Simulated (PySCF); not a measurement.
## Substituent effects on heavy-element NMR

GIAO PBE0/pcJ-1 with dyall-v2z on the heavy atoms, X2C, PBE0-D3(BJ)/def2-SVP geometries, gas phase, PySCF. M is the heaviest atom of each compound, L the lightest kind of atom bonded to it; the spin change is spin–orbit less spin-free X2C; one conformer each, equivalent atoms averaged; a dash stands where the basis or a missing run makes a value unusable.

Known, with spin–orbit coupling:
```tsv
compound	M	σ(M), ppm	δ(M), ppm (reference)	L	σ(L), ppm	spin change at L, ppm	size of Vzz(M), au	ρ(M) less the first compound's, bohr⁻³
[WO3(NH2)]-	W	4309	4107 (W(CO)6)	N	213.5	-14.5	1.17	–
```

Q: Fill in the table for: [WO3Br]-; [WO3Cl]-; [WO3F]-; [WO3(OH)]-.

A: 
| compound | M | σ(M), ppm | δ(M), ppm (reference) | L | σ(L), ppm | spin change at L, ppm | size of Vzz(M), au | ρ(M) less the first compound's, bohr⁻³ |
| --- | --- | --- | --- | --- | --- | --- | --- | --- |
| [WO3Br]- | W | 4203 | 4214 (W(CO)6) | O | -407.9 | +0.7 | 2.93 | -2.8 |
| [WO3Cl]- | W | 4277 | 4140 (W(CO)6) | O | -396.1 | +1.2 | 2.56 | -3.1 |
| [WO3F]- | W | 4616 | 3798 (W(CO)6) | O | -340.1 | +1.2 | 1.60 | -3.3 |
| [WO3(OH)]- | W | 4477 | 3938 (W(CO)6) | O | -330.4 | +0.7 | 1.41 | -1.6 |

Timing: 10 timed runs behind this (inputs of 5 to 7 atoms) took 70 s to 8 min of wall time each (median 3.4 min), on one thread of various AMD EPYC, Arm Neoverse and Intel Xeon processors. The hosts were shared, so the times are rough.
